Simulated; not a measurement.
Species: the dubnium ion Db3+. Configuration: [Rn] 5f14 6d2. Method: Dirac Kohn-Sham, LDA (Slater exchange, Perdew-Wang correlation), spin-unpolarised, spherical densities, point nucleus; open shells fill j = l - 1/2 first; computed with a radial shooting solver on a logarithmic mesh with Libxc functionals.

Normalised radial functions P(r) = r R(r) (large component), r in bohr:

r,6s1/2,6p1/2,6d5/2
0.0006468,0.0895,0.0196,0.0000
0.000753,0.0971,0.0219,0.0000
0.0008766,0.1051,0.0246,0.0000
0.00102,0.1134,0.0276,0.0000
0.001188,0.1219,0.0310,0.0000
0.001383,0.1305,0.0349,0.0000
0.00161,0.1389,0.0394,0.0000
0.001874,0.1469,0.0446,0.0001
0.002182,0.1541,0.0506,0.0001
0.00254,0.1602,0.0575,0.0001
0.002957,0.1647,0.0655,0.0002
0.003443,0.1667,0.0746,0.0003
0.004008,0.1658,0.0850,0.0004
0.004666,0.1610,0.0969,0.0007
0.005432,0.1513,0.1102,0.0010
0.006323,0.1360,0.1250,0.0015
0.007361,0.1140,0.1410,0.0023
0.00857,0.0848,0.1581,0.0034
0.009977,0.0481,0.1754,0.0050
0.01161,0.0042,0.1921,0.0074
0.01352,-0.0457,0.2066,0.0107
0.01574,-0.0989,0.2168,0.0155
0.01832,-0.1515,0.2200,0.0220
0.02133,-0.1976,0.2131,0.0309
0.02483,-0.2301,0.1925,0.0425
0.02891,-0.2406,0.1552,0.0575
0.03366,-0.2214,0.0991,0.0758
0.03918,-0.1669,0.0247,0.0971
0.04562,-0.0769,-0.0638,0.1203
0.0531,0.0407,-0.1569,0.1428
0.06232,0.1744,-0.2431,0.1615
0.07255,0.2813,-0.2931,0.1689
0.08446,0.3344,-0.2911,0.1598
0.09832,0.3042,-0.2224,0.1287
0.1145,0.1784,-0.0869,0.0729
0.1333,-0.0245,0.0939,-0.0049
0.1551,-0.2508,0.2746,-0.0938
0.1806,-0.4199,0.3945,-0.1751
0.2102,-0.4515,0.3969,-0.2248
0.2448,-0.3035,0.2548,-0.2209
0.2849,-0.0033,-0.0069,-0.1522
0.3317,0.3469,-0.3081,-0.0261
0.3862,0.6016,-0.5354,0.1286
0.4496,0.6337,-0.5856,0.2673
0.5233,0.3977,-0.4128,0.3435
0.6093,-0.0426,-0.0539,0.3252
0.7093,-0.5419,0.3851,0.2078
0.8257,-0.9426,0.7765,0.0140
0.9613,-1.1426,1.0227,-0.2162
1.119,-1.1248,1.0862,-0.4390
1.303,-0.9440,0.9889,-0.6189
1.517,-0.6879,0.7904,-0.7331
1.766,-0.4371,0.5590,-0.7728
2.055,-0.2411,0.3492,-0.7410
2.393,-0.1141,0.1911,-0.6503
2.786,-0.0456,0.0904,-0.5212
3.243,-0.0150,0.0362,-0.3784
3.775,-0.0040,0.0120,-0.2457
4.395,-0.0008,0.0032,-0.1404
5.117,-0.0001,0.0007,-0.0693
5.957,0.0000,0.0001,-0.0289
6.934,0.0000,0.0000,-0.0099

6s1/2: eigenvalue -110.71 eV, 5 radial nodes at r = 0.0118, 0.0505, 0.131, 0.285, 0.601 bohr, <r> = 1.11 bohr, 90 % of the charge inside 1.57 bohr. 6p1/2: eigenvalue -81.749 eV, 4 radial nodes at r = 0.0410, 0.123, 0.284, 0.621 bohr, <r> = 1.22 bohr, 90 % of the charge inside 1.74 bohr. 6d5/2 (empty): eigenvalue -26.737 eV, 3 radial nodes at r = 0.132, 0.341, 0.834 bohr, <r> = 2.11 bohr, 90 % of the charge inside 3.14 bohr.

The run behind this took 0.4 s of wall time on one thread (processor not recorded).
